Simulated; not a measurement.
Geometry optimisation, RKS LDA/def2-SVP.

Input:

```yaml
crystal:
  periodic: [false, false, false]
  atoms:
    - { symbol: C, position_ang: [-0.0333, 0.3682, 1.6995] }
    - { symbol: C, position_ang: [0.9149, 0.0737, 0.8726] }
    - { symbol: Si, position_ang: [0.561, -0.7649, -0.7508] }
    - { symbol: Ga, position_ang: [2.21136, -2.16866, -1.31104] }
    - { symbol: F, position_ang: [2.39281, -1.42588, -2.01179] }
    - { symbol: I, position_ang: [2.86337, -3.55316, 0.2626] }
    - { symbol: H, position_ang: [-1.0881, 0.216, 1.4232] }
    - { symbol: H, position_ang: [0.169, 0.9131, 2.6293] }
    - { symbol: H, position_ang: [1.9487, 0.2898, 1.2091] }
    - { symbol: H, position_ang: [-0.24785, -1.94572, -0.47442] }
    - { symbol: H, position_ang: [-0.21937, 0.18836, -1.57403] }
basis:
  gaussian: { orbitals: def2-SVP }
hamiltonian:
  xc: lda
relax:
  f_tol: 0.015
  max_steps: 40
```

Command:

```bash
$ dft run input.yaml --threads 2 --pin off --max-ram 3072MiB --backend cpu --events-out ev --progress --plain --runs-dir out
```

**Question.** Where does it end, and by what steps?

**Answer.** The run ended unconverged. The force dipped under the threshold on the way, but the program's further checks kept it going. After 39 steps the energy has fallen by 37.549 eV; H9 moved furthest, 1.32 Å. The start is strongly strained (largest force component 134 eV/Å).

```json
{"step": "0", "energy less start (eV)": "0.0000", "largest force component (eV/Å)": "134.364", "accepted": "yes"}
{"step": "2", "energy less start (eV)": "-34.3303", "largest force component (eV/Å)": "11.161", "accepted": "yes"}
{"step": "4", "energy less start (eV)": "-36.8506", "largest force component (eV/Å)": "1.227", "accepted": "yes"}
{"step": "6", "energy less start (eV)": "-37.3856", "largest force component (eV/Å)": "0.357", "accepted": "yes"}
{"step": "8", "energy less start (eV)": "-37.4813", "largest force component (eV/Å)": "0.379", "accepted": "yes"}
{"step": "10", "energy less start (eV)": "-37.5135", "largest force component (eV/Å)": "0.410", "accepted": "yes"}
{"step": "12", "energy less start (eV)": "-37.5316", "largest force component (eV/Å)": "0.250", "accepted": "yes"}
{"step": "14", "energy less start (eV)": "-37.5391", "largest force component (eV/Å)": "0.090", "accepted": "yes"}
{"step": "16", "energy less start (eV)": "-37.5425", "largest force component (eV/Å)": "0.051", "accepted": "yes"}
{"step": "18", "energy less start (eV)": "-37.5431", "largest force component (eV/Å)": "0.030", "accepted": "yes"}
{"step": "20", "energy less start (eV)": "-37.5432", "largest force component (eV/Å)": "0.018", "accepted": "yes"}
{"step": "22", "energy less start (eV)": "-37.5433", "largest force component (eV/Å)": "0.009", "accepted": "yes"}
{"step": "24", "energy less start (eV)": "-37.5434", "largest force component (eV/Å)": "0.052", "accepted": "no"}
{"step": "26", "energy less start (eV)": "-37.5436", "largest force component (eV/Å)": "0.055", "accepted": "yes"}
{"step": "28", "energy less start (eV)": "-37.5441", "largest force component (eV/Å)": "0.027", "accepted": "yes"}
{"step": "30", "energy less start (eV)": "-37.5448", "largest force component (eV/Å)": "0.053", "accepted": "yes"}
{"step": "32", "energy less start (eV)": "-37.5458", "largest force component (eV/Å)": "0.035", "accepted": "yes"}
{"step": "34", "energy less start (eV)": "-37.5435", "largest force component (eV/Å)": "0.347", "accepted": "no"}
{"step": "36", "energy less start (eV)": "-37.5473", "largest force component (eV/Å)": "0.078", "accepted": "yes"}
{"step": "38", "energy less start (eV)": "-37.5481", "largest force component (eV/Å)": "0.044", "accepted": "yes"}
{"step": "39", "energy less start (eV)": "-37.5485", "largest force component (eV/Å)": "0.077", "accepted": "yes"}
```

```xyz
11
Properties=species:S:1:pos:R:3
C 0.092 0.328 1.925
C 0.637 0.435 0.704
Si 0.253 -0.752 -0.673
Ga 2.186 -2.090 -1.021
F 3.622 -1.381 -1.732
I 2.550 -4.463 -0.400
H -0.640 -0.466 2.169
H 0.343 1.033 2.741
H 1.366 1.247 0.511
H -0.888 -1.650 -0.277
H -0.048 -0.049 -1.971
```

Run time: 110 s on 2 threads of Arm Neoverse V1, with other jobs on the host, peak memory 0.21 GiB.
